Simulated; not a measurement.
Values are calculated unless marked as measured or tabulated.
Correlation energies from several functionals, in hartree. Species: Rn3+ [Hg] 6p3; Cn [Rn] 5f14 6d10 7s2; Rf2+ [Rn] 5f14 7s2; Si4+ [Ne]. Level of theory: non-relativistic Kohn-Sham, exchange-only PBE, spin-polarised, spherical densities, point nucleus (a radial shooting solver on a logarithmic mesh with Libxc functionals). Every spin shell is full or empty, so the densities are truly spherical. Functionals are evaluated on that one density, not self-consistently.

| functional | Rn3+ | Cn | Rf2+ | Si4+ |
|---|---|---|---|---|
| PW92 | -8.8234 | -12.201 | -11.118 | -0.87655 |
| VWN5 | -8.8593 | -12.248 | -11.161 | -0.88107 |
| PZ | -8.8302 | -12.219 | -11.133 | -0.87389 |
| Wigner | -4.4457 | -6.0855 | -5.5499 | -0.53527 |
| Chachiyo | -8.7293 | -12.082 | -11.008 | -0.86176 |
| PBE | -5.1940 | -7.4168 | -6.6907 | -0.38934 |
| PBEsol | -5.8106 | -8.2388 | -7.4465 | -0.45937 |
| P86 | -5.8369 | -8.2911 | -7.4916 | -0.44371 |
| AM05 | -8.3286 | -11.578 | -10.535 | -0.79140 |
| OP (B88) | -4.4626 | -6.1719 | -5.6221 | -0.43379 |
| TPSS | -5.1896 | -7.4120 | -6.6883 | -0.39276 |
| revTPSS | -5.2306 | -7.4641 | -6.7357 | -0.40158 |
| SCAN | -5.2214 | -7.4727 | -6.7660 | -0.37837 |
| B95 | -6.4822 | -9.2825 | -8.3961 | -0.46936 |
| Tao-Mo | -5.0810 | -7.2883 | -6.5733 | -0.35319 |

Cost: 4 timed runs behind this took 0.09 to 0.35 s of wall time each, on one thread (processor not recorded).
